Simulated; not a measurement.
Results at the PBE0-D4/def2-TZVP geometry: size of the dipole moment (PBE/def2-TZVPP) 2.12 D; size of the dipole moment (ωB97M-V/def2-TZVPP) 2.14 D; LUMO energy (PBE/def2-TZVPP) -2.56 eV.

Each molecule was computed in one conformer, which needn't be the lowest.

(1) Which molecule gave them?
A. `C[S][Ge][F]`
B. `C[N](C)[Ge][N](C)C`
C. `[CH2]1O[CH2][GeH2]1`
D. `C[CH2][Ge][OH]`

Answers

(1) D. The others give `C[N](C)[Ge][N](C)C`: 1.27, 1.03, -1.61; `[CH2]1O[CH2][GeH2]1`: 1.27, 1.56, -0.76; `C[S][Ge][F]`: 0.61, 0.42, -2.91.

Wall times of runs on species here: PBE0-D4/def2-TZVP vibrational analysis (2 runs), 48 to 66 s each. They ran on 4 threads of Intel Xeon 6975P-C or Intel Xeon Platinum 8488C. Shared hosts; development build.
